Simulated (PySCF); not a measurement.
Intended: C8H12, charge -1, doublet, at a GFN2-xTB geometry (a state made from the parent by changing its charge; the spin is typed, not shown lowest) (in this run its highest filled SCF level lies above zero, so its values depend strongly on the basis, on diffuse functions most of all), PySCF with PBE0/STO-3G.

Input for PySCF:
```python
from pyscf import gto, scf, dft

mol = gto.M(
    atom='''
C    -0.690874   -1.745536   -0.185858
C     0.688625   -1.747025   -0.180123
C     1.523753   -0.587811   -0.548798
C     1.520403    0.584525    0.561453
C     0.690874    1.745536    0.185858
C    -0.688625    1.747025    0.180123
C    -1.523753    0.587811    0.548798
C    -1.520403   -0.584525   -0.561453
H    -1.204914   -2.575136    0.295300
H     1.196855   -2.577729    0.305285
H     1.177291   -0.128048   -1.478045
H     2.563467   -0.904128   -0.698020
H     2.559521    0.898598    0.719317
H     1.165235    0.125519    1.487783
H     1.204914    2.575136   -0.295300
H    -1.196855    2.577729   -0.305285
H    -1.177291    0.128048    1.478045
H    -2.563467    0.904128    0.698020
H    -1.165235   -0.125519   -1.487783
H    -2.559521   -0.898598   -0.719317
''',
    basis='sto-3g',
    charge=-1,
    spin=1,
    verbose=4,
)

mf = dft.UKS(mol)
mf.xc = 'pbe0'
mf.kernel
print('E =', mf.e_tot)
```

Output, abridged:

```
PySCF version 2.14.0

[INPUT] verbose = 4
[INPUT] num. atoms = 20
[INPUT] num. electrons = 61
[INPUT] charge = -1
[INPUT] spin (= nelec alpha-beta = 2S) = 1
[INPUT] symmetry False subgroup None
[INPUT] Mole.unit = angstrom
[INPUT] Symbol           X                Y                Z      unit          X                Y                Z       unit  Magmom
[INPUT]  1 C     -0.690874000000  -1.745536000000  -0.185858000000 AA   -1.305562646583  -3.298584980569  -0.351220718059 Bohr   0.0
[INPUT]  2 C      0.688625000000  -1.747025000000  -0.180123000000 AA    1.301312652529  -3.301398782768  -0.340383138735 Bohr   0.0
[INPUT]  3 C      1.523753000000  -0.587811000000  -0.548798000000 AA    2.879475851484  -1.110801803007  -1.037077917709 Bohr   0.0
[INPUT]  4 C      1.520403000000   0.584525000000   0.561453000000 AA    2.873145268967   1.104592162961   1.060992401815 Bohr   0.0
[INPUT]  5 C      0.690874000000   1.745536000000   0.185858000000 AA    1.305562646583   3.298584980569   0.351220718059 Bohr   0.0
[INPUT]  6 C     -0.688625000000   1.747025000000   0.180123000000 AA   -1.301312652529   3.301398782768   0.340383138735 Bohr   0.0
[INPUT]  7 C     -1.523753000000   0.587811000000   0.548798000000 AA   -2.879475851484   1.110801803007   1.037077917709 Bohr   0.0
[INPUT]  8 C     -1.520403000000  -0.584525000000  -0.561453000000 AA   -2.873145268967  -1.104592162961  -1.060992401815 Bohr   0.0
[INPUT]  9 H     -1.204914000000  -2.575136000000   0.295300000000 AA   -2.276957463654  -4.866301773508   0.558036124584 Bohr   0.0
[INPUT] 10 H      1.196855000000  -2.577729000000   0.305285000000 AA    2.261728160816  -4.871201833349   0.576905039938 Bohr   0.0
[INPUT] 11 H      1.177291000000  -0.128048000000  -1.478045000000 AA    2.224757558915  -0.241975650798  -2.793100249783 Bohr   0.0
[INPUT] 12 H      2.563467000000  -0.904128000000  -0.698020000000 AA    4.844250559360  -1.708554301551  -1.319066629469 Bohr   0.0
[INPUT] 13 H      2.559521000000   0.898598000000   0.719317000000 AA    4.836793700073   1.698104116082   1.359312126744 Bohr   0.0
[INPUT] 14 H      1.165235000000   0.125519000000   1.487783000000 AA    2.201975020758   0.237196533429   2.811502402784 Bohr   0.0
[INPUT] 15 H      1.204914000000   2.575136000000  -0.295300000000 AA    2.276957463654   4.866301773508  -0.558036124584 Bohr   0.0
[INPUT] 16 H     -1.196855000000   2.577729000000  -0.305285000000 AA   -2.261728160816   4.871201833349  -0.576905039938 Bohr   0.0
[INPUT] 17 H     -1.177291000000   0.128048000000   1.478045000000 AA   -2.224757558915   0.241975650798   2.793100249783 Bohr   0.0
[INPUT] 18 H     -2.563467000000   0.904128000000   0.698020000000 AA   -4.844250559360   1.708554301551   1.319066629469 Bohr   0.0
[INPUT] 19 H     -1.165235000000  -0.125519000000  -1.487783000000 AA   -2.201975020758  -0.237196533429  -2.811502402784 Bohr   0.0
[INPUT] 20 H     -2.559521000000  -0.898598000000  -0.719317000000 AA   -4.836793700073  -1.698104116082  -1.359312126744 Bohr   0.0

nuclear repulsion = 365.274340432117
number of shells = 36
number of NR pGTOs = 156
number of NR cGTOs = 52
basis = sto-3g
ecp = {}
E = 0
```

### Question
Diagnose this run.

### Answer
mf.kernel was named but not called. No SCF is run; the script ends without an error and prints an energy of 0. Mend: mf.kernel().
```diff
 mf.xc = 'pbe0'
-mf.kernel
-print('E =', mf.e_tot)
+mf.kernel()
```
The mended run converges to -307.73875 Eh.
